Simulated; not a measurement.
The indium ion In19+, configuration [Ar] 3d9 4s2 4d1 (not the ground configuration).

All-electron calculation, Dirac Kohn-Sham, BLYP, spin-unpolarised, spherical densities, point nucleus; open shells fill j = l - 1/2 first. Program: a radial shooting solver on a logarithmic mesh with Libxc functionals.

Energy parts (hartree):
| part | energy |
|---|---|
| total | -5717.13108 |
| kinetic | 6016.41963 |
| electron-nucleus | -13244.50379 |
| Hartree | 1651.96157 |
| exchange-correlation | -141.00849 |

Orbitals (lengths in bohr, moments of r in powers of bohr):
1s1/2: occ. 2; eigenvalue (hartree) -1040.609; <r^2> 0.001194
2s1/2: occ. 2; eigenvalue (hartree) -173.3517; <r^2> 0.01934
2p1/2: occ. 2; eigenvalue (hartree) -163.1685; <r^2> 0.01439
2p3/2: occ. 4; eigenvalue (hartree) -155.3895; <r^2> 0.01569
3s1/2: occ. 2; eigenvalue (hartree) -48.25862; <r^2> 0.1338
3p1/2: occ. 2; eigenvalue (hartree) -44.17471; <r^2> 0.1278
3p3/2: occ. 4; eigenvalue (hartree) -42.70159; <r^2> 0.1356
3d3/2: occ. 4; eigenvalue (hartree) -35.58103; <r^2> 0.1139
3d5/2: occ. 5; eigenvalue (hartree) -35.27110; <r^2> 0.1161
4s1/2: occ. 2; eigenvalue (hartree) -20.57788; <r^2> 0.5992
4p1/2: occ. 0; eigenvalue (hartree) -19.03558; <r^2> 0.6227
4p3/2: occ. 0; eigenvalue (hartree) -18.63726; <r^2> 0.6493
4d3/2: occ. 1; eigenvalue (hartree) -16.08490; <r^2> 0.6873
4d5/2: occ. 0; eigenvalue (hartree) -16.00488; <r^2> 0.6951
5s1/2: occ. 0; eigenvalue (hartree) -11.48549; <r^2> 1.855

The highest occupied level is 4d3/2 at -437.69 eV. The configuration is held as typed, so some empty levels lie below it. The density falls to 0.001 e/bohr^3 at r = 1.66 bohr.

The calculation behind this took 0.14 s on one thread (processor not recorded).
